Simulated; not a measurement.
Energy difference R1 + R2 → P1, each structure at its B3LYP-D3(BJ)/def2-SVP stationary point, reached from a drawn start (curvature not checked).
R1, CH6O4Si (SMILES OC[Si](O)(O)O) (charge 0, multiplicity 1):
```xyz
12

O     -2.03929     0.01617     0.85008
C     -0.89667     0.82154     0.60353
Si     0.49631    -0.19297    -0.14590
O      1.29850    -1.21615     0.87869
O      1.68582     0.75439    -0.82179
O     -0.34435    -1.13345    -1.23289
H     -2.13540    -0.57085     0.08591
H     -0.57596     1.25972     1.56449
H     -1.12970     1.68898    -0.05508
H      2.16623    -0.92353     1.18041
H      1.40963     1.46330    -1.41376
H      0.06498    -1.96735    -1.49388
```
P1, CH8O5Si (SMILES O.OC[Si](O)(O)O) (charge 0, multiplicity 1):
```
atom    x (Å)    y (Å)    z (Å)
----  -------  -------  -------
O     -1.1231   1.2821   0.9260
C     -1.1057   0.8741  -0.4439
Si     0.5551   0.0504  -0.7888
O      0.3702  -1.5947  -0.5096
O      1.5869   0.7714   0.2950
O      1.1950   0.1420  -2.3162
H     -1.1461   0.4563   1.4577
H     -1.2039   1.7831  -1.0621
H     -1.9680   0.2311  -0.7052
H      1.0219  -2.1749  -0.9232
H      1.0412   1.3039   0.9022
H      1.7698   0.8978  -2.4861
O     -0.7013  -1.2246   1.9981
H      0.1278  -1.1399   2.4899
H     -0.4199  -1.6579   1.1661
```
R2, H2O (SMILES O) (charge 0, multiplicity 1):
```
atom   x (Å)    y (Å)    z (Å)
----  ------  -------  -------
O     0.0000   0.0000   0.4007
H     0.0000   0.7570  -0.2004
H     0.0000  -0.7570  -0.2004
```

P less R. No zero-point or thermal terms. One arrangement of each flexible species, with no search for the lowest. No counterpoise correction.

Frozen-core correlation throughout.

Programs: an electronic-structure code (Gaussian basis) for Hartree–Fock, density functionals and correlated methods. Each number belongs to the level named beside it.

Total energies in hartree:

```json
[
 {"structure": "R1", "PBE/def2-TZVPPD": "-631.912068", "B3LYP/def2-TZVPPD": "-632.456863", "CCSD(T)/aug-cc-pV(D+d)Z": "-631.081487"},
 {"structure": "P1", "PBE/def2-TZVPPD": "-708.309571", "B3LYP/def2-TZVPPD": "-708.936730", "CCSD(T)/aug-cc-pV(D+d)Z": "-707.372100"},
 {"structure": "R2", "PBE/def2-TZVPPD": "-76.383606", "B3LYP/def2-TZVPPD": "-76.469316", "CCSD(T)/aug-cc-pV(D+d)Z": "-76.273886"}
]
```

Question: Work out the reaction energy at each level in meV (1 hartree = 27211.38625 meV), and say how far PBE/def2-TZVPPD lies from CCSD(T)/aug-cc-pV(D+d)Z.

Answer: 
- PBE/def2-TZVPPD: (-708.309571) − (-631.912068) − (-76.383606) = -0.013897 hartree = -378.2 meV
- B3LYP/def2-TZVPPD: (-708.936730) − (-632.456863) − (-76.469316) = -0.010551 hartree = -287.1 meV
- CCSD(T)/aug-cc-pV(D+d)Z: (-707.372100) − (-631.081487) − (-76.273886) = -0.016727 hartree = -455.2 meV
PBE/def2-TZVPPD less CCSD(T)/aug-cc-pV(D+d)Z: 77.0 meV. CCSD(T)/aug-cc-pV(D+d)Z is the level counted from, the highest shown, and no exact or measured value.

The program is an electronic-structure code.
